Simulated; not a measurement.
Reactions of `CC[Se][SiH3]`.

Isolated molecules relaxed with PBE0-D4/def2-TZVP; ΔE leaves out vibrations. CCSD(T)/CBS adds triple-zeta CCSD(T) − MP2 to the extrapolated MP2 energy (def2 sets, frozen cores). This one scheme is used for every species. DFT in def2-TZVPP. B3LYP here is the variant with VWN-RPA as its local correlation; programs differ in this. def2 core potentials past Kr. For Ga, Se, Sn outer-core shells are correlated without core-valence functions, which leaves a few kJ/mol of doubt a bond. Scalar relativity is left out up to krypton. One conformer a species, not always the lowest. Close contacts that the SMILES don't draw, and that count in the energies: H···Al 1.98 Å in `[CH3][AlH][SiH2]S[SiH3]`.

```csv
reaction,CCSD(T)/CBS(def2) (kJ/mol)
`CC[Se][SiH3]` + `CC[SiH2]O` → `CC[SiH2]O[SiH3]` + `CC[SeH]`,-46
`CC[Se][SiH3]` + `OB(O)[SiH3]` → `OB([SiH3])O[SiH3]` + `CC[SeH]`,-39
`CC[Se][SiH3]` + `[CH3][AlH][SiH2]S` → `[CH3][AlH][SiH2]S[SiH3]` + `CC[SeH]`,-21
`CC[Se][SiH3]` + `C=C[CH2][GaH2]` → `C=C[Se]CC` + `[SiH3][CH2][GaH2]`,56
`CC[Se][SiH3]` + `BF` → `CC[Se]BF` + SiH₄,?
`CC[Se][SiH3]` + `C[SiH](N)S` → `C[SiH](S)N[SiH3]` + `CC[SeH]`,?
`CC[Se][SiH3]` + `[NH2][AlH2]` → `CC[NH][AlH2]` + `[SiH3][SeH]`,?
`CC[Se][SiH3]` + SiH₄ → `[SiH3]C[Se][SiH3]` + CH₄,-42
`CC[Se][SiH3]` + `CB(O)F` → `CB(F)O[SiH3]` + `CC[SeH]`,-24
`CC[Se][SiH3]` + `[NH2][SnH3]` → `CC[NH][SnH3]` + `[SiH3][SeH]`,30
```

Question: Fill in the missing values. (Best estimate.)

Answer: Computed: `CC[Se][SiH3]` + `BF` → `CC[Se]BF` + SiH₄: -21.9 kJ/mol; `CC[Se][SiH3]` + `C[SiH](N)S` → `C[SiH](S)N[SiH3]` + `CC[SeH]`: +2.8 kJ/mol; `CC[Se][SiH3]` + `[NH2][AlH2]` → `CC[NH][AlH2]` + `[SiH3][SeH]`: +32.4 kJ/mol.

Largest T1 diagnostic: 0.014, for `OB([SiH3])O[SiH3]`.

Wall-clock times of runs on species here (4 to 15 atoms): PBE0-D4/def2-TZVPP single point (25 runs), 0.25 to 5 s each on 2 to 4 threads, plus one NVIDIA H100 GPU for 3 of the runs; PBE0-D4/def2-TZVP vibrational analysis (17 runs), 1.7 s to 3.8 min each on 2 to 4 threads. They ran on various AMD EPYC, Arm Neoverse and Intel Xeon processors (where recorded). Some hosts and some GPUs were shared with other jobs. The program was a development build.
